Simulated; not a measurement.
Coulomb parameter of the 6d shell of neutral hassium in the model configuration [Rn] 5f14 6d6.5 7s1.5, as a second difference U = [E(n + 0.5) + E(n - 0.5) - 2 E(n)] / (0.5)^2 with all orbitals relaxed. "Bare": the charge of the atom changes with n. "Screened": the 7s shell takes up the change at fixed total charge, which measures U(6d,6d) + U(7s,7s) - 2 U(6d,7s). All-electron calculation, scalar-relativistic Kohn-Sham, PBEsol, spin-unpolarised, spherical densities, finite nucleus; Fermi nuclear charge, rms radius 5.97 fm (estimated from 0.836 A^(1/3) + 0.57 fm). Program: a radial shooting solver on a logarithmic mesh with Libxc functionals.

| case | configuration | E - E(n) (eV) |
|---|---|---|
| start | [Rn] 5f14 6d6.5 7s1.5 | 0.000 |
| bare +0.5 | [Rn] 5f14 6d7 7s1.5 | -1.444 |
| bare -0.5 | [Rn] 5f14 6d6 7s1.5 | 3.443 |
| screened +0.5 | [Rn] 5f14 6d7 7s1 | 1.387 |
| screened -0.5 | [Rn] 5f14 6d6 7s2 | -1.306 |

U(bare) = 7.997 eV, U(screened by 7s) = 0.324 eV, against the Slater integral F0(6d,6d) = 11.737 eV with frozen orbitals. The step up makes a negative ion, whose loosely bound charge lowers the bare value.

Run times: 5 timed runs behind this took 0.21 to 0.22 s of wall time each (median 0.21 s), on one thread (processor not recorded).
